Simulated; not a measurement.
```yaml
crystal:
  periodic: [false, false, false]
  atoms:
    - {symbol: Cl, position_ang: [-0.900409, -0.605453, -2.270970]}
    - {symbol: C, position_ang: [-0.543774, 0.328257, -0.798698]}
    - {symbol: Si, position_ang: [1.306738, 0.924565, -0.631386]}
    - {symbol: Si, position_ang: [-0.129729, -0.691260, 0.680110]}
    - {symbol: H, position_ang: [-1.287075, 1.107669, -0.661896]}
    - {symbol: H, position_ang: [0.919136, 1.722457, 0.616332]}
    - {symbol: H, position_ang: [1.456327, -0.436550, 0.533297]}
    - {symbol: H, position_ang: [-0.168117, -2.157662, 0.498807]}
    - {symbol: H, position_ang: [-0.564698, -0.238423, 2.017307]}
basis:
  gaussian: {orbitals: def2-mTZVP}
hamiltonian: {xc: {name: PBE0-DH}}
accuracy: high
output: {forces: true}
```

```sh
$ dft run in.yaml --threads 2 --pin off --events-out ev --progress --plain --max-ram 4352MiB
```

Output, abridged:

```
Functional definition: PBE0-DH
2053 factors; integrals over basis functions are off by at most 4.0e-9 eV
mean field evaluation 1: about -29376.6232 eV, gradient 3.0e1 eV
mean field evaluation 2: about -29376.6261 eV, gradient 3.0e1 eV
mean field evaluation 4: about -29378.7596 eV, gradient 3.3e0 eV
mean field evaluation 8: about -29378.7899 eV, gradient 3.7e-2 eV
mean field evaluation 16: about -29378.7899 eV, gradient 9.0e-6 eV
mean field -29378.78988879 eV, -1079.6506147542 hartree, gradient 1.0e-8 eV, S^2 0.000000; 0 other end points of the search recorded, 0 dependent functions left out
16 core orbitals not correlated: weight in the atoms' cores, before any rotation towards them, 1.000 or more for the frozen orbitals, at most 0.000 for the correlated occupied ones
reference -29378.78989072 eV, -1079.6506148251 hartree; 12, 12 occupied and 72, 72 virtual orbitals, 2053 factors
second order -15.28934483 eV of doubles, -0.00000000 eV of singles
Total energy: -29380.70105883 eV, -1079.7208489575 hartree
Atom 0 at    -0.900409    -0.605453    -2.270970 Å, force    -0.073231    -0.116098    -0.219218 eV/Å
Atom 1 at    -0.543774     0.328257    -0.798698 Å, force     0.113664     0.214296     0.289550 eV/Å
Atom 2 at     1.306738     0.924565    -0.631386 Å, force    -0.037225     0.128687     0.074558 eV/Å
Atom 3 at    -0.129729    -0.691260     0.680110 Å, force    -0.004744    -0.223476     0.129521 eV/Å
Atom 4 at    -1.287075     1.107669    -0.661896 Å, force     0.098835    -0.109273    -0.022716 eV/Å
Atom 5 at     0.919136     1.722457     0.616332 Å, force     0.039289     0.027831    -0.132149 eV/Å
Atom 6 at     1.456327    -0.436550     0.533297 Å, force    -0.161584    -0.013177    -0.028599 eV/Å
Atom 7 at    -0.168117    -2.157662     0.498807 Å, force    -0.013635     0.095127     0.003803 eV/Å
Atom 8 at    -0.564698    -0.238423     2.017307 Å, force     0.038631    -0.003917    -0.094749 eV/Å
Dipole moment:    -0.155280    -0.017147     0.512095 e Å
```

It took 20 s on 2 threads of an Arm Neoverse V1 on a shared host, with 0.51 GiB of host memory at the peak.
